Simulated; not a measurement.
Computed with an electronic-structure code on PBE0-D4/def2-TZVP structures; ΔE is electronic, products minus reactants. CCSD(T)/CBS is the MP2 limit (def2-TZVPP, def2-QZVPP) plus CCSD(T) − MP2 in def2-TZVPP, frozen cores. This one scheme is used for every species. Double bonds are as drawn, so ΔE can hold a change between cis and trans. Functionals use def2-TZVPP. B3LYP here is the variant with VWN-RPA as its local correlation; programs differ in this. One conformer a species, not always the lowest.

Reaction (hydrogenolysis of a C–N bond): `N/C(Cl)=[CH]/[AlH2]` + H₂ → `[AlH2]/[CH]=C/Cl` + NH₃

`N/C(Cl)=[CH]/[AlH2]`:

Cartesian coordinates in Å:
```
N -0.178 1.893 -0.812
C -0.387 0.659 -0.277
Cl -2.091 0.336 -0.123
C 0.539 -0.254 0.064
Al 0.280 -2.026 0.733
H -0.920 2.569 -0.762
H 0.761 2.252 -0.773
H 1.562 0.100 -0.080
H 1.588 -2.871 1.054
H -1.154 -2.656 0.975
```

H₂:

```xyz
2

H    -0.042   -0.128   -0.348
H     0.042    0.128    0.348
```

`[AlH2]/[CH]=C/Cl`:

Cartesian coordinates in Å:
```
Al -0.097 0.826 -1.315
C -0.547 -0.341 0.162
C 0.382 -0.554 1.088
Cl 0.175 -1.560 2.479
H -1.143 1.135 -2.464
H 1.362 1.448 -1.310
H -1.506 -0.838 0.292
H 1.375 -0.115 1.068
```

NH₃:

```xyz
4

N     0.089    0.128   -0.234
H    -0.080   -0.858   -0.388
H     0.767    0.200    0.515
H    -0.775    0.529    0.107
```

```
  level  ΔE (kJ/mol)
PBE0-D4        -42.3
  B3LYP        -55.1
```

Question: What does CCSD(T)/CBS give? (Best estimate.)

Answer: The calculation gave: -55.4 kJ/mol. The listed levels differ from it by 13.1, 0.3 kJ/mol.

Largest T1 diagnostic among the species: 0.012.

The D4 term adds +9.9 kJ/mol with B3LYP and +5.2 kJ/mol with PBE0; it sums over pairs of atoms, weighted by their polarisabilities, and B3LYP, whose exchange is more repulsive, gets the larger term. In def2-TZVPP, CCSD(T) changes the Hartree–Fock value by +17.3 kJ/mol (the triples alone add +5.6 kJ/mol) and MP2 changes it by +26.1 kJ/mol. From PBE to PBE0 (25 % exact exchange), in def2-TZVPP and without D4, ΔE moves by −4.9 kJ/mol.

CCSD(T)/CBS has its own doubt, a few kJ/mol and more with outer-core shells, so smaller differences from it don't rank the levels.

Wall-clock times of runs on species here (2 to 10 atoms): PBE0-D4/def2-TZVPP single point (4 runs), 0.05 to 3.1 s each on 2 to 4 threads; CCSD(T)/def2-QZVPP single point (2 runs), 0.15 to 10 s each on 2 threads; PBE0-D4/def2-TZVP vibrational analysis (3 runs), 0.15 to 97 s each on 2 threads; PBE0-D4/def2-TZVP relaxation (4 runs), 0.15 to 30 s each on 2 to 4 threads; MP2/def2-QZVPP single point (2 runs), 14 to 20 s each on 2 to 4 threads; CCSD(T)/def2-TZVPP single point (4 runs), 0.1 s to 1.9 min each on 2 to 4 threads. They ran on various AMD EPYC and Arm Neoverse processors (where recorded). Some hosts were shared with other jobs. The program was a development build.
